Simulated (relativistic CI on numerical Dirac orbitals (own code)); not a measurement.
# Ac XLV: q coefficients and field-shift factors

These numbers are calculated, not measured: Dirac-Coulomb-Breit CI, KLI orbitals optimised for each configuration, derivatives by finite differences, unscaled Slater integrals, QED left out (own radial code, finite nucleus).

Configurations in the expansion (outside the closed core [Ar] 3d10): 4s2 4p6 4d9, 4s2 4p6 4d8 4f, 4s2 4p5 4d10, 4s2 4p5 4d9 4f, 4s 4p6 4d10, 4s 4p6 4d9 4f, 4s2 4p6 4d8 5s, 4s2 4p4 4d10 4f. Levels of other configurations are missing.

With x = (α/α₀)² − 1 an excitation energy changes as ω = ω₀ + qx; K = 2q/ω₀ is the relative enhancement. Terms are leading LS components, so labels can repeat. The field-shift factor is F = δν/δ⟨r²⟩ for the transition from the lowest level.

Lowest level 4s2 4p6 4d9 2D_5/2.

| Level | ω₀ (cm⁻¹) | q (cm⁻¹) | K | F (GHz/fm²) |
| --- | --- | --- | --- | --- |
| 4s2 4p6 4d9 2D_3/2 | 369815 | 380000 | 2.05 | 22.9 |
| 4s2 4p6 4d8 4f 2F°_5/2 | 2128678 | 12060 | 0.0113 | 66.9 |
| 4s2 4p6 4d8 4f 4P°_3/2 | 2135034 | 71630 | 0.0671 | 65 |
| 4s2 4p6 4d8 4f 4F°_7/2 | 2146836 | 20820 | 0.0194 | 67.8 |
| 4s2 4p6 4d8 4f 2I°_13/2 | 2175324 | 7270 | 0.00668 | 68 |
| 4s2 4p6 4d8 4f 2F°_5/2 | 2180337 | 23060 | 0.0212 | 67.7 |
| 4s2 4p6 4d8 4f 4G°_9/2 | 2181847 | 18150 | 0.0166 | 68.5 |
| 4s2 4p6 4d8 4f 4H°_11/2 | 2197981 | 14820 | 0.0135 | 68.3 |
| 4s2 4p5 4d10 2P°_3/2 | 2214568 | 304400 | 0.275 | 61.7 |
| 4s2 4p6 4d8 4f 2G°_7/2 | 2216379 | 21840 | 0.0197 | 67.1 |
| 4s2 4p6 4d8 4f 2D°_3/2 | 2222933 | 29400 | 0.0265 | 67.9 |
| 4s2 4p6 4d8 4f 2H°_9/2 | 2244549 | 19980 | 0.0178 | 68.8 |
| 4s2 4p6 4d8 4f 2P°_1/2 | 2252313 | 16160 | 0.0143 | 68.2 |

At this charge energies of transitions that change n are usually good to better than 1 %, and those within a shell (Δn = 0) to a few per cent.
